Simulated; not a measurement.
Ionisation ladder of ytterbium, from Yb to Yb21+. Each ion is in the ground configuration listed by NIST, and IE = E(next ion) - E(this ion). All-electron calculation, Dirac Kohn-Sham, relativistic LDA (MacDonald-Vosko exchange, VWN5 correlation), spin-unpolarised, spherical densities, finite nucleus; open shells fill j = l - 1/2 first; Fermi nuclear charge, rms radius 5.3108 fm. Program: a radial shooting solver on a logarithmic mesh with Libxc functionals.

| species | configuration | E (hartree) | IE, Delta-SCF (eV) | -e(HOMO) (eV) | HOMO | <r> HOMO (bohr) | IE, NIST (eV) | kind | error (eV) |
|---|---|---|---|---|---|---|---|---|---|
| Yb | [Xe] 4f14 6s2 | -14039.9975 | 6.738 | 2.810 | 4f7/2 | 0.802 | 6.254 | exp. | +0.484 |
| Yb+ | [Xe] 4f14 6s1 | -14039.7498 | 12.425 | 9.526 | 6s1/2 | 3.51 | 12.179 | exp. | +0.246 |
| Yb2+ | [Xe] 4f14 | -14039.2932 | 26.387 | 17.485 | 4f7/2 | 0.788 | 25.05 | semi-emp. | +1.334 |
| Yb3+ | [Xe] 4f13 | -14038.3235 | 46.164 | 35.815 | 4f7/2 | 0.738 | 43.61 | semi-emp. | +2.554 |
| Yb4+ | [Xe] 4f12 | -14036.6270 | 79.456 | 56.926 | 4f7/2 | 0.701 | - |  | - |
| Yb5+ | [Kr] 4d10 4f12 5s2 5p5 | -14033.7071 | 95.426 | 74.282 | 4f7/2 | 0.693 | 99 | theory | -3.574 |
| Yb6+ | [Kr] 4d10 4f12 5s2 5p4 | -14030.2002 | 111.92 | 92.407 | 4f7/2 | 0.684 | 117 | theory | -5.1 |
| Yb7+ | [Kr] 4d10 4f12 5s2 5p3 | -14026.0871 | 128.89 | 111.25 | 4f7/2 | 0.676 | 135 | theory | -6.1 |
| Yb8+ | [Kr] 4d10 4f12 5s2 5p2 | -14021.3503 | 155.61 | 130.75 | 4f7/2 | 0.669 | 163 | theory | -7.4 |
| Yb9+ | [Kr] 4d10 4f12 5s2 5p1 | -14015.6317 | 174.31 | 151.60 | 4f7/2 | 0.660 | 182 | theory | -7.7 |
| Yb10+ | [Kr] 4d10 4f12 5s2 | -14009.2260 | 187.57 | 173.06 | 4f7/2 | 0.652 | 209 | theory | -21.4 |
| Yb11+ | [Kr] 4d10 4f11 5s2 | -14002.3328 | 217.70 | 202.37 | 4f7/2 | 0.632 | 244 | theory | -26.3 |
| Yb12+ | [Kr] 4d10 4f10 5s2 | -13994.3325 | 268.83 | 233.30 | 4f7/2 | 0.613 | 279 | theory | -10.2 |
| Yb13+ | [Kr] 4d10 4f10 5s1 | -13984.4533 | 290.25 | 257.86 | 4f7/2 | 0.607 | 301 | theory | -10.8 |
| Yb14+ | [Kr] 4d10 4f10 | -13973.7869 | 299.75 | 282.87 | 4f7/2 | 0.600 | 324 | theory | -24.2 |
| Yb15+ | [Kr] 4d10 4f9 | -13962.7713 | 334.47 | 316.87 | 4f7/2 | 0.585 | 360 | theory | -25.5 |
| Yb16+ | [Kr] 4d10 4f8 | -13950.4798 | 370.57 | 352.29 | 4f7/2 | 0.570 | 396 | theory | -25.4 |
| Yb17+ | [Kr] 4d10 4f7 | -13936.8614 | 408.02 | 389.08 | 4f7/2 | 0.557 | 431 | theory | -23.0 |
| Yb18+ | [Kr] 4d10 4f6 | -13921.8668 | 449.07 | 429.38 | 4f5/2 | 0.541 | 469 | theory | -19.9 |
| Yb19+ | [Kr] 4d10 4f5 | -13905.3638 | 489.29 | 468.97 | 4f5/2 | 0.530 | 505 | theory | -15.7 |
| Yb20+ | [Kr] 4d10 4f4 | -13887.3826 | 530.76 | 509.82 | 4f5/2 | 0.519 | 540 | theory | -9.2 |
| Yb21+ | [Kr] 4d10 4f3 | -13867.8775 | 573.44 | 551.90 | 4f5/2 | 0.509 | 580 | theory | -6.6 |

Reference values: NIST Atomic Spectra Database (exp. = measured, semi-emp. = semi-empirical, theory = theoretical value adopted there). Errors are taken from the NIST values before rounding. The ionisation energy per charge of the ion left behind rises most, in proportion, at Yb2+ ([Xe] 4f14), from 6.213 to 8.796 eV. Against the entries that are not theoretical the mean signed error is +5.2 % and the largest +7.7 %. Spin polarisation and multiplet splitting are left out, so open shells lie too high by an amount that depends on their filling.

Beside tabulated values, note that spin-unpolarised runs miss the spin-polarisation part of the exchange energy of open shells. No tabulated value is given for the 4+ ions of Nd, Pm and Eu to Yb, where it belongs to another shell than the one emptied here.

Time and hardware: 23 timed runs behind this needed 0.12 to 0.22 s of wall time each (median 0.14 s), on one thread (processor not recorded).
